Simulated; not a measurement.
Species: C$_{2}$H$_{4}$OS, SMILES `CC(=O)S` with one electron removed (charge 1, multiplicity 2), formula C₂H₄OS.

### Question
How many basis functions does the program with frozen-core CCSD(T)/cc-pVTZ // r2SCAN-D4/def2-TZVP use, how many core orbitals are frozen, and how many electrons are correlated?

### Answer
180 basis functions and 8 frozen orbitals, which leaves 23 correlated electrons. Core time is of the order of minutes.
